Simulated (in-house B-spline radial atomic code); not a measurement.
Successive ionisation energies of uranium; each step leads to the configuration of the next row (after the last: [Ne] 3s1). Dirac energy differences include first-order Breit, QED and recoil terms. NIST's values go from ground level to ground level; the uncertainty of those that are theory runs from under 0.1 % in few-electron ions to several per cent in heavy many-electron ones. Computed with an all-electron radial atomic-structure program (B-spline basis): Dirac-Hartree-Fock, jj configuration that fills j = l - 1/2 first, finite nuclei.

A number in brackets counts the electrons of a j subshell.

```csv
ion,configuration,ionisation energy (eV),tabulated value (eV),tabulated kind,computed minus tabulated (eV),highest orbital,largest mean radius (bohr)
U71+,[Ar] 3d3/2(3),8832.0,8830,tabulated theory,2,3d3/2,0.14708
U72+,[Ar] 3d3/2(2),9018.4,9030,tabulated theory,-12,3d3/2,0.14637
U73+,[Ar] 3d3/2(1),?,?,tabulated theory,?,?,?
U74+,[Ne] 3s2 3p6,9715.0,9720,tabulated theory,-5,3p3/2,0.14496
U75+,[Ne] 3s2 3p1/2(2) 3p3/2(3),9877.0,9870,tabulated theory,7,3p3/2,0.14435
U76+,[Ne] 3s2 3p1/2(2) 3p3/2(2),?,?,tabulated theory,?,?,?
U77+,[Ne] 3s2 3p1/2(2) 3p3/2(1),?,?,tabulated theory,?,?,?
U78+,[Ne] 3s2 3p1/2(2),11411.7,11410,tabulated theory,2,3p1/2,0.13741
U79+,[Ne] 3s2 3p1/2(1),11603.6,11600,tabulated theory,4,3p1/2,0.13698
U80+,[Ne] 3s2,11985.2,11990,tabulated theory,-5,3s1/2,0.13654
```

Q: Fill in the row of U73+.

A: ionisation energy (eV): 9206.5; tabulated value (eV): 9210; computed minus tabulated (eV): -4; highest orbital: 3d3/2; largest mean radius (bohr): 0.14566.

Q: Fill in the row of U76+.

A: ionisation energy (eV): 10040.0; tabulated value (eV): 10040; computed minus tabulated (eV): 0; highest orbital: 3p3/2; largest mean radius (bohr): 0.14379.

Q: Fill in the row of U77+.

A: ionisation energy (eV): 10204.0; tabulated value (eV): 10200; computed minus tabulated (eV): 4; highest orbital: 3p3/2; largest mean radius (bohr): 0.14323.

Cost: 11 timed runs behind this needed 0.13 to 0.46 s of wall time each (median 0.23 s), on one thread (processor not recorded).
